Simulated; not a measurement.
`CC[SiH2]F` + H₂O → `CC[SiH2]O` + H–F at 700 K and 1 bar (formal hydrolysis of the Si–F bond).

Calculated with an electronic-structure code (gas phase, PBE0-D4/def2-TZVP geometries, no zero-point term in ΔE). CBS: MP2 limit from def2 TZ/QZ plus the TZ coupled-cluster correction, frozen cores. This one scheme is used for every species. Each species was taken in one conformer, which may not be the lowest.

```
    species  CCSD(T)/CBS energy (Eh)  H − E (kJ/mol)  S (J/(mol·K))
`CC[SiH2]F`               -469.26003           295.3          427.7
        H₂O                -76.37941            80.5          218.4
`CC[SiH2]O`               -445.22590           331.4          450.1
        H–F               -100.39570            45.2          198.5
```

H − E and S are ideal-gas, rigid-rotor, harmonic terms from PBE0-D4/def2-TZVP, for one conformer and one mirror image of each species. 1 Eh = 2625.50 kJ/mol, R = 8.31446 J/(mol·K).

Task: By hand: ΔE, ΔH, ΔS and ΔG.

Result: ΔE = (-445.22590) + (-100.39570) − (-469.26003) − (-76.37941) = 0.01784 Eh = 46.8 kJ/mol. Δ(H − E) = 331.4 + 45.2 − 295.3 − 80.5 = 0.8, so ΔH = 47.6 kJ/mol. ΔS = 450.1 + 198.5 − 427.7 − 218.4 = 2.5 J/(mol·K). ΔG = 47.6 − 700 × (2.5)/1000 = 45.9 kJ/mol.

Task: By hand: the equilibrium constant, and the temperature at which ΔG would vanish if ΔH and ΔS stayed fixed.

Result: log₁₀ K = −ΔG/(RT ln 10) = -3.4. ΔG = 0 at ΔH/ΔS = 19040 K, far beyond where these terms or the molecules hold.

The number of gas molecules stays the same, so ΔS is small and ΔH decides. A doubt of 5 kJ/mol in ΔE shifts log₁₀ K by 0.4 here. Other conformers and mirror images would add mixing entropy, several J/(mol·K) or more a flexible species. These are equilibria of isolated gas molecules and say nothing of rates. Largest T1 diagnostic: 0.010 (customary marks: 0.02 for closed shells, 0.045 for open ones).

Wall-clock times of runs on species here (2 to 12 atoms): PBE0-D4/def2-TZVP relaxation (4 runs), 0.76 to 22 s each on 2 to 4 threads, plus one NVIDIA H100 GPU for one of the runs; PBE0-D4/def2-TZVP vibrational analysis (4 runs), 0.8 s to 1.7 min each on 2 to 4 threads, plus one NVIDIA H100 GPU for one of the runs. They ran on AMD EPYC 7R13 or Intel Xeon Platinum 8581C (where recorded). Some hosts and some GPUs were shared, so the times are rough. The program was a development build.
